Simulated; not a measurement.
The geometry has D3d symmetry (within 0.05 Å) and had no frequency check at the DFT level, so a distortion to lower symmetry isn't ruled out.

Species: Ge14H20 nanodot (charge 0, multiplicity 1).

Computed with PBE-D3(BJ)/def2-SVP. No frequencies were computed at this level.

Input:
```yaml
crystal:
  periodic: [false, false, false]
  atoms:
    - { symbol: Ge, position_ang: [-2.125357, 0.666964, 0.667056] }
    - { symbol: Ge, position_ang: [-0.66685, -0.66685, 2.125311] }
    - { symbol: Ge, position_ang: [-0.666934, 2.125388, -0.667043] }
    - { symbol: Ge, position_ang: [0.666937, -2.125371, 0.667047] }
    - { symbol: Ge, position_ang: [0.666853, 0.666854, -2.125294] }
    - { symbol: Ge, position_ang: [2.125374, -0.666961, -0.667052] }
    - { symbol: Ge, position_ang: [-3.517851, -0.740461, -0.740711] }
    - { symbol: Ge, position_ang: [-2.155004, -2.154973, -2.154808] }
    - { symbol: Ge, position_ang: [-0.740497, -3.517841, -0.740727] }
    - { symbol: Ge, position_ang: [-0.740419, -0.740416, -3.517888] }
    - { symbol: Ge, position_ang: [0.740428, 0.740425, 3.517888] }
    - { symbol: Ge, position_ang: [0.740506, 3.517841, 0.740736] }
    - { symbol: Ge, position_ang: [2.155006, 2.154975, 2.15481] }
    - { symbol: Ge, position_ang: [3.517851, 0.74047, 0.74072] }
    - { symbol: H, position_ang: [-3.024572, 1.546955, 1.546869] }
    - { symbol: H, position_ang: [-1.546833, -1.54682, 3.024392] }
    - { symbol: H, position_ang: [-1.546931, 3.024592, -1.546861] }
    - { symbol: H, position_ang: [1.546924, -3.024596, 1.546854] }
    - { symbol: H, position_ang: [1.546826, 1.546813, -3.024396] }
    - { symbol: H, position_ang: [3.024568, -1.546962, -1.546876] }
    - { symbol: H, position_ang: [-4.471871, 0.111384, -1.561397] }
    - { symbol: H, position_ang: [-4.471513, -1.56138, 0.11128] }
    - { symbol: H, position_ang: [-3.039263, -3.039215, -3.039354] }
    - { symbol: H, position_ang: [0.111344, -4.471847, -1.561435] }
    - { symbol: H, position_ang: [-1.561412, -4.471515, 0.111251] }
    - { symbol: H, position_ang: [0.111195, -1.561572, -4.47168] }
    - { symbol: H, position_ang: [-1.561537, 0.111189, -4.471716] }
    - { symbol: H, position_ang: [-0.111202, 1.561566, 4.47168] }
    - { symbol: H, position_ang: [1.561531, -0.111195, 4.471716] }
    - { symbol: H, position_ang: [-0.11135, 4.471847, 1.561429] }
    - { symbol: H, position_ang: [1.561406, 4.471516, -0.111258] }
    - { symbol: H, position_ang: [3.039265, 3.039216, 3.039356] }
    - { symbol: H, position_ang: [4.471871, -0.111391, 1.561391] }
    - { symbol: H, position_ang: [4.471513, 1.561373, -0.111286] }
basis:
  gaussian: { orbitals: def2-svp }
hamiltonian:
  xc: pbe
  dispersion: d3bj
relax:
  max_steps: 150
  f_tol: 0.02
scf:
  lower_state_search: "off"
```

Output:

```
Functional definition: PBE
these checks for a lower state are left out or cut short: stability, starts, cluster_reference, orbital_swaps, neighbouring_geometries, increment
6074 factors; their error is unknown
mean field evaluation 1: about -791363.0459 eV, gradient 7.2e1 eV
mean field evaluation 2: about -791361.5278 eV, gradient 8.3e1 eV
mean field evaluation 4: about -791369.1902 eV, gradient 6.0e0 eV
mean field evaluation 8: about -791369.2707 eV, gradient 3.5e-1 eV
mean field evaluation 16: about -791368.8232 eV, gradient 2.1e-4 eV
mean field -791368.82324737 eV, -29082.2678452867 hartree, gradient 6.7e-6 eV, S^2 0.000000; 0 other end points of the search recorded, 0 dependent functions left out
reference -791368.82332952 eV, -29082.2678483056 hartree; 234, 234 occupied and 314, 314 virtual orbitals, 6074 factors
relax step   1: F+E_penalty+E_count = -791370.74537898 eV  Δ(F+E_penalty+E_count) = +0.000e0 eV  max|allowed force component| = 4.651e-1 eV/Å  Δτ_max = 0.0000 Å  (17 SCF iters, accepted)
these checks for a lower state are left out or cut short: stability, starts, cluster_reference, orbital_swaps, neighbouring_geometries, increment
6074 factors; their error is unknown
mean field -791369.11740032 eV, -29082.2786552080 hartree, gradient 1.7e-6 eV, S^2 0.000000; 0 other end points of the search recorded, 0 dependent functions left out
reference -791369.11748109 eV, -29082.2786581764 hartree; 234, 234 occupied and 314, 314 virtual orbitals, 6074 factors
relax step   2: F+E_penalty+E_count = -791371.03231688 eV  Δ(F+E_penalty+E_count) = -2.869e-1 eV  max|allowed force component| = 2.147e-1 eV/Å  Δτ_max = 0.1172 Å  (19 SCF iters, accepted)
these checks for a lower state are left out or cut short: stability, starts, cluster_reference, orbital_swaps, neighbouring_geometries, increment
6074 factors; their error is unknown
mean field evaluation 32: about -791369.1584 eV, gradient 2.1e-4 eV
mean field -791369.15838945 eV, -29082.2801615309 hartree, gradient 2.0e-6 eV, S^2 0.000000; 0 other end points of the search recorded, 0 dependent functions left out
reference -791369.15847097 eV, -29082.2801645267 hartree; 234, 234 occupied and 314, 314 virtual orbitals, 6074 factors
relax step   3: F+E_penalty+E_count = -791371.06925683 eV  Δ(F+E_penalty+E_count) = -3.694e-2 eV  max|allowed force component| = 1.289e-1 eV/Å  Δτ_max = 0.0848 Å  (18 SCF iters, accepted)
these checks for a lower state are left out or cut short: stability, starts, cluster_reference, orbital_swaps, neighbouring_geometries, increment
6074 factors; their error is unknown
mean field -791369.17849728 eV, -29082.2809004799 hartree, gradient 1.1e-6 eV, S^2 0.000000; 0 other end points of the search recorded, 0 dependent functions left out
reference -791369.17857858 eV, -29082.2809034676 hartree; 234, 234 occupied and 314, 314 virtual orbitals, 6074 factors
relax step   4: F+E_penalty+E_count = -791371.08813659 eV  Δ(F+E_penalty+E_count) = -1.888e-2 eV  max|allowed force component| = 1.030e-2 eV/Å  Δτ_max = 0.0335 Å  (19 SCF iters, accepted)
Total energy: -791371.08821789 eV, -29082.3510814179 hartree
Atom 0 at    -2.124215     0.698602     0.698604 Å, force     0.007260     0.004547     0.004570 eV/Å
Atom 1 at    -0.698806    -0.698781     2.124174 Å, force    -0.004708    -0.004451    -0.007187 eV/Å
Atom 2 at    -0.698790     2.124152    -0.698785 Å, force    -0.004719    -0.007161    -0.004484 eV/Å
Atom 3 at     0.698791    -2.124153     0.698785 Å, force     0.004718     0.007166     0.004483 eV/Å
Atom 4 at     0.698806     0.698781    -2.124175 Å, force     0.004707     0.004450     0.007192 eV/Å
Atom 5 at     2.124214    -0.698602    -0.698603 Å, force    -0.007255    -0.004549    -0.004571 eV/Å
Atom 6 at    -3.543655    -0.713709    -0.713727 Å, force     0.010296     0.001910     0.001879 eV/Å
Atom 7 at    -2.124642    -2.125091    -2.125091 Å, force    -0.009113    -0.009218    -0.009244 eV/Å
Atom 8 at    -0.713601    -3.543828    -0.713133 Å, force     0.001958     0.010173     0.001802 eV/Å
Atom 9 at    -0.713602    -0.713134    -3.543836 Å, force     0.001915     0.001789     0.010168 eV/Å
Atom 10 at     0.713602     0.713134     3.543835 Å, force    -0.001912    -0.001786    -0.010167 eV/Å
Atom 11 at     0.713601     3.543827     0.713133 Å, force    -0.001955    -0.010172    -0.001799 eV/Å
Atom 12 at     2.124643     2.125092     2.125092 Å, force     0.009108     0.009213     0.009240 eV/Å
Atom 13 at     3.543654     0.713709     0.713727 Å, force    -0.010295    -0.001907    -0.001876 eV/Å
Atom 14 at    -3.012601     1.606392     1.606362 Å, force    -0.003163     0.006140     0.006148 eV/Å
Atom 15 at    -1.606717    -1.606502     3.012474 Å, force    -0.006081    -0.006094     0.003230 eV/Å
Atom 16 at    -1.606718     3.012440    -1.606503 Å, force    -0.006066     0.003242    -0.006087 eV/Å
Atom 17 at     1.606719    -3.012440     1.606504 Å, force     0.006065    -0.003243     0.006086 eV/Å
Atom 18 at     1.606718     1.606503    -3.012474 Å, force     0.006080     0.006093    -0.003231 eV/Å
Atom 19 at     3.012602    -1.606391    -1.606361 Å, force     0.003163    -0.006141    -0.006149 eV/Å
Atom 20 at    -4.459172     0.176966    -1.605146 Å, force     0.003151    -0.002967     0.002747 eV/Å
Atom 21 at    -4.459238    -1.605102     0.176905 Å, force     0.003163     0.002750    -0.002952 eV/Å
Atom 22 at    -3.025511    -3.026028    -3.026038 Å, force    -0.007593    -0.007623    -0.007612 eV/Å
Atom 23 at     0.176827    -4.460132    -1.603976 Å, force    -0.002859     0.003136     0.002719 eV/Å
Atom 24 at    -1.605473    -4.458591     0.177862 Å, force     0.002654     0.003371    -0.002742 eV/Å
Atom 25 at     0.176794    -1.603979    -4.460169 Å, force    -0.002849     0.002731     0.003151 eV/Å
Atom 26 at    -1.605491     0.177872    -4.458574 Å, force     0.002663    -0.002747     0.003374 eV/Å
Atom 27 at    -0.176794     1.603980     4.460168 Å, force     0.002849    -0.002733    -0.003151 eV/Å
Atom 28 at     1.605491    -0.177872     4.458573 Å, force    -0.002665     0.002747    -0.003374 eV/Å
Atom 29 at    -0.176827     4.460131     1.603976 Å, force     0.002858    -0.003135    -0.002721 eV/Å
Atom 30 at     1.605473     4.458590    -0.177862 Å, force    -0.002656    -0.003371     0.002742 eV/Å
Atom 31 at     3.025512     3.026029     3.026039 Å, force     0.007594     0.007623     0.007612 eV/Å
Atom 32 at     4.459171    -0.176966     1.605146 Å, force    -0.003150     0.002967    -0.002750 eV/Å
Atom 33 at     4.459237     1.605103    -0.176904 Å, force    -0.003163    -0.002752     0.002952 eV/Å
Dipole moment:    -0.000001    -0.000001    -0.000001 e Å
Checks for a lower state left out: stability, starts, cluster_reference, orbital_swaps, neighbouring_geometries, increment
```

Cost: around 7 core-minutes (rough).
